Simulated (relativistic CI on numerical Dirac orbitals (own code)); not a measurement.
Sensitivity of the levels of Mt⁷⁰⁺ to α and to the nuclear radius

Calculated at this level of theory: Dirac-Coulomb-Breit CI, KLI orbitals optimised for each configuration, derivatives by finite differences, unscaled Slater integrals, QED left out (own radial code, finite nucleus).

CI space (outside the closed core [Ar] 3d10): 4s2.4p6.4d3, 4s2.4p6.4d2.4f, 4s2.4p6.4d.4f2, 4s2.4p5.4d4, 4s.4p6.4d4, 4p6.4d5, 4s2.4p6.4d.4f.5s, 4s2.4p6.4d2.5s. Levels of other configurations are missing.

With x = (α/α₀)² − 1 an excitation energy changes as ω = ω₀ + qx; K = 2q/ω₀ is the relative enhancement. Terms are leading LS components, so labels can repeat. The field-shift factor is F = δν/δ⟨r²⟩ for the transition from the lowest level.

Lowest level 4s2.4p6.4d3 2D_3/2.

| Level | ω₀ (cm⁻¹) | q (cm⁻¹) | F (GHz/fm²) |
| --- | --- | --- | --- |
| 4s2.4p6.4d3 4F_5/2 | 1074593 | 1.181e+06 | 271 |
| 4s2.4p6.4d3 4P_3/2 | 1103628 | 1.18e+06 | 270 |
| 4s2.4p6.4d3 2H_9/2 | 1133892 | 1.174e+06 | 276 |
| 4s2.4p6.4d3 4P_1/2 | 1135251 | 1.181e+06 | 268 |
| 4s2.4p6.4d3 2G_7/2 | 1137273 | 1.18e+06 | 273 |
| 4s2.4p6.4d3 2D_5/2 | 1273515 | 1.191e+06 | 275 |
| 4s2.4p6.4d3 4F_7/2 | 2196428 | 2.361e+06 | 545 |
| 4s2.4p6.4d3 4F_9/2 | 2228942 | 2.361e+06 | 548 |
| 4s2.4p6.4d3 4P_3/2 | 2249181 | 2.366e+06 | 540 |
| 4s2.4p6.4d3 2P_1/2 | 2267289 | 2.366e+06 | 542 |
| 4s2.4p6.4d3 4P_5/2 | 2267802 | 2.363e+06 | 536 |
| 4s2.4p6.4d3 2H_11/2 | 2282706 | 2.357e+06 | 553 |
| 4s2.4p6.4d3 2F_7/2 | 2326581 | 2.361e+06 | 544 |

At this charge energies of transitions that change n are usually good to better than 1 %, and those within a shell (Δn = 0) to a few per cent.

(1) Which transition from the lowest level has the largest |K|?

## Answers

(1) 4s2.4p6.4d3 4F_5/2 at 1074593 cm⁻¹, K = 2.2.
